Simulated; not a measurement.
All-electron atom: Nb4+ in [Kr] 5d1 (not the ground configuration). Calculated with a radial shooting solver on a logarithmic mesh with Libxc functionals: scalar-relativistic Kohn-Sham, PBE, spin-polarised, spherical densities, point nucleus; open shells are filled with parallel spins first (spin-orbit coupling, left out, can overturn this in heavy ions).

Local quantities along the radius. ELF = 1/(1 + alpha^2) is the electron localisation function; alpha = (tau - tau_W)/tau_unif compares the Pauli kinetic energy density with that of the uniform gas (summed over spins); r v_xc is r times the local exchange-correlation potential of spin up (hartree bohr); 4 pi r^2 rho is in e/bohr; s = |grad rho|/(2 (3 pi^2)^(1/3) rho^(4/3)) is the reduced gradient. tau is taken from the large components.

| r (bohr) | ELF | alpha | r v_xc | 4 pi r^2 rho | s |
|---|---|---|---|---|---|
| 0.001227 | 1.000 | 0.02134 | -0.09138 | 1.107 | 0.6540 |
| 0.001637 | 1.000 | 0.02128 | -0.1028 | 1.855 | 0.5876 |
| 0.0022 | 1.000 | 0.02181 | -0.1199 | 3.115 | 0.5395 |
| 0.002935 | 0.999 | 0.02304 | -0.1423 | 5.081 | 0.5084 |
| 0.003914 | 0.999 | 0.02528 | -0.1714 | 8.122 | 0.4902 |
| 0.005221 | 0.999 | 0.02901 | -0.2080 | 12.64 | 0.4836 |
| 0.007019 | 0.999 | 0.03546 | -0.2538 | 19.19 | 0.4886 |
| 0.009362 | 0.998 | 0.04638 | -0.3060 | 27.45 | 0.5058 |
| 0.01249 | 0.996 | 0.06656 | -0.3637 | 36.88 | 0.5371 |
| 0.01665 | 0.989 | 0.1074 | -0.4224 | 45.68 | 0.5855 |
| 0.02239 | 0.960 | 0.2034 | -0.4761 | 51.17 | 0.6540 |
| 0.02986 | 0.841 | 0.4356 | -0.5134 | 50.82 | 0.7241 |
| 0.03983 | 0.522 | 0.9563 | -0.5338 | 46.22 | 0.7267 |
| 0.05312 | 0.309 | 1.494 | -0.5508 | 43.73 | 0.5395 |
| 0.07142 | 0.436 | 1.138 | -0.6502 | 50.14 | 0.3105 |
| 0.09526 | 0.706 | 0.6455 | -0.8020 | 61.13 | 0.3173 |
| 0.1271 | 0.765 | 0.5550 | -0.8861 | 61.94 | 0.4622 |
| 0.1695 | 0.502 | 0.9960 | -0.8674 | 48.11 | 0.5866 |
| 0.2278 | 0.280 | 1.604 | -0.8449 | 38.78 | 0.3587 |
| 0.3039 | 0.589 | 0.8359 | -1.066 | 45.45 | 0.2145 |
| 0.4053 | 0.779 | 0.5321 | -1.197 | 45.44 | 0.4007 |
| 0.5406 | 0.623 | 0.7782 | -1.089 | 27.53 | 0.7000 |
| 0.7268 | 0.207 | 1.960 | -0.8703 | 12.51 | 0.7161 |
| 0.9694 | 0.541 | 0.9214 | -0.9889 | 10.04 | 0.3872 |
| 1.293 | 0.856 | 0.4098 | -1.033 | 7.626 | 0.7077 |
| 1.724 | 0.692 | 0.6678 | -0.7611 | 2.850 | 1.514 |
| 2.318 | 0.012 | 9.118 | -0.6536 | 0.5129 | 2.604 |
| 3.092 | 0.056 | 4.103 | -0.7184 | 0.3748 | 0.2912 |
| 4.124 | 0.105 | 2.922 | -0.6641 | 0.3284 | 1.538 |
| 5.501 | 0.029 | 5.803 | -0.4905 | 0.08728 | 4.186 |
| 7.396 | 0.001 | 30.11 | -0.3160 | 0.005490 | 15.57 |

On this mesh the ELF has minima near r = 0.053, 0.23, 0.73, 2.7 bohr, which separate the shells, and maxima near 0.11 (0.77), 0.41 (0.78), 1.3 (0.86), 3.6 (0.11).

Timing: the calculation behind this took 0.25 s of wall time on one thread (processor not recorded).
